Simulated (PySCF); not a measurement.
PySCF input:

```python
from pyscf import gto, scf, dft

mol = gto.M(
    atom='''
    O     0.25400641    0.26960197    0.01038281
    H    -0.60530210   -0.16674528   -0.00407789
    H     0.89953523   -0.44384545   -0.02398374
    H    -2.32628439   -1.54622504   -0.05500082
    ''',
    basis='def2-tzvpd',
    charge=0,
    spin=1,
    verbose=4,
)

mf = scf.UHF(mol).density_fit(auxbasis='def2-universal-jkfit')
mf.conv_tol = 1e-9
mf.max_cycle = 100
mf.max_memory = 1500
mf.kernel()
if not mf.converged:
    mf = mf.newton()
    mf.kernel(mf.make_rdm1())
for _ in range(2):
    mo, _, stable, _ = mf.stability(return_status=True)
    if stable:
        break
    mf.kernel(mf.make_rdm1(mo, mf.mo_occ))
mf.analyze()
```

### Question
What final total energy does it print?

### Answer
-76.55985 Eh (HF/def2-TZVPD).
